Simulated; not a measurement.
Species: Np18+. Configuration: [Xe] 4f14 5d7. Method: scalar-relativistic Kohn-Sham, PBE, spin-polarised, spherical densities, finite nucleus; open shells are filled with parallel spins first (spin-orbit coupling, left out, can overturn this in heavy ions); Fermi nuclear charge, rms radius 5.7436 fm; computed with a radial shooting solver on a logarithmic mesh with Libxc functionals.

Radial electron density D(r) = 4 pi r^2 rho(r):

```
   r/bohr * D(r) (the largest magnitude, 182, reaches the edge; | marks zero)
 0.002048 |                *
 0.002688 |                     *
   0.0035 |                           *
 0.004593 |                                 *
 0.005981 |                                     *
 0.007851 |                                        *
  0.01022 |                                       *
  0.01342 |                                    *
  0.01747 |                                   *
  0.02293 |                                      *
  0.02986 |                                               *
   0.0392 |                                                      *
  0.05104 |                                                   *
    0.067 |                                            *
  0.08724 |                                             *
   0.1145 |                                                    *
   0.1491 |                                            *
   0.1957 |                                *
   0.2548 |                                    *
   0.3345 |                                  *
   0.4356 |                   *
   0.5717 |           *
   0.7444 |        *
   0.9771 |   *
    1.272 |*
     1.67 *
    2.175 *
```

D(r) has 4 maxima, at r = 0.00844, 0.0418, 0.116, 0.287 bohr, and minima at 0.0169, 0.0737, 0.205 bohr, inside which lie 1.83, 10.84, 30.07 electrons.

Timing: the run behind this needed 0.23 s of wall time on one thread (processor not recorded).
